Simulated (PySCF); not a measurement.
Several structures and their simulated spectra, in scrambled order.

A. SMILES C=CC(OCF)=C(F)F
B. `C=Nc1ncc[nH]1`
C. SMILES O([Si](C)(C)C)C=O
D. `InChI=1S/C6H11N2P/c1-7(2)6-4-8(3)5-9-6/h4-5H,1-3H3`

Spectrum 1. $^{1}$H NMR (500 MHz, computed): δ 8.09 (s, 1H), 0.34 (s, 9H). $^{13}$C{$^{1}$H} NMR (computed): δ 165.3 (CH), 0.3 (CH3).

Spectrum 2. $^{1}$H NMR (500 MHz, computed): δ 6.58 (m, 1H), 6.05 (m, 2H), 6.02 (m, 1H), 5.65 (m, 1H). $^{13}$C{$^{1}$H} NMR (computed): δ 165.4 (C), 132.5 (CH), 122.7 (C), 121.7 (CH2), 103.2 (CH2).

Spectrum 3. $^{1}$H NMR (500 MHz, computed): δ 7.48 (m, 1H), 6.53 (m, 1H), 3.81 (s, 3H), 2.84 (s, 6H). $^{13}$C{$^{1}$H} NMR (computed): δ 172.5 (C), 153.5 (CH), 113.2 (CH), 43.9 (CH3), 40.6 (CH3).

Spectrum 4. $^{1}$H NMR (500 MHz, computed): δ 8.65 (d, J = 18.0 Hz, 1H), 8.35 (br s, 1H), 7.29 (d, J = 1.7 Hz, 1H), 7.25 (d, J = 18.0 Hz, 1H), 6.96 (d, J = 1.7 Hz, 1H). $^{13}$C{$^{1}$H} NMR (computed): δ 155.8 (CH2), 154.2 (C), 134.8 (CH), 119.1 (CH).

Computed data (PySCF 2.14.0 with density-fitted response routines): geometry from GFN2-xTB, shielding tensors at PBE0/pcSseg-1 (GIAO), B3LYP/pcJ-1 coupling constants (spin–dipole term left out of most H,H and C,H couplings). Non-relativistic Hamiltonian, one conformer, no solvent model, equivalent nuclei averaged.

References, each an isolated molecule treated in the same way: TMS for $^{1}$H and $^{13}$C. Multiplet labels drop J under 1 Hz and among equivalent protons, and merge close values. Unscaled 3J(H,H) run several per cent high. Splittings of carbon signals by F and P are missing where no couplings were computed. Where no couplings were computed, multiplicities follow the n + 1 count of equivalent neighbours, and m marks all less simple cases (inequivalent or close neighbours, rings, F or P nearby). Shifts are as computed. Against solution values, carbons near 30 ppm lie about +3 ppm off and those near 130 ppm about +5 ppm. Of 1211 compounds with measured shifts, 218 miss one by over three times the rms of a fit or turn the order of signals round; such compounds aren't used in these exercises. OH and NH positions are gas-phase values without hydrogen bonding to other molecules.

Task: Which spectrum belongs to which compound?

Result: 1–C, 2–A, 3–D, 4–B.

- Spectrum 1 (C): 2 $^{13}$C signals; δC 0.3 is a methyl carbon bonded to Si; δH 0.34 is the hydrogen on a methyl carbon bonded to Si.
- Spectrum 2 (A): 5 $^{13}$C signals; δC 132.5 is an alkene CH; δC 122.7 is an alkene carbon bearing oxygen.
- Spectrum 3 (D): 5 $^{13}$C signals; δC 172.5 is an aromatic carbon bearing nitrogen; δC 153.5 is an aromatic CH next to a ring nitrogen.
- Spectrum 4 (B): 4 $^{13}$C signals; δC 154.2 is an aromatic carbon bearing nitrogen; δH 8.35 is the hydrogen on a pyrrole-type ring nitrogen.

Wall-clock times: PBE0/pcSseg-1 NMR shielding (4 runs, 12 to 20 atoms), 16 to 80 s each; B3LYP/pcJ-1 indirect spin-spin coupling (12 atoms), 43 s. They ran on one thread of Arm Neoverse N1 or Intel Xeon Platinum 8259CL (where recorded). The times give a sense of scale, and aren't a controlled comparison. Some hosts were shared with other jobs, which can slow a run.
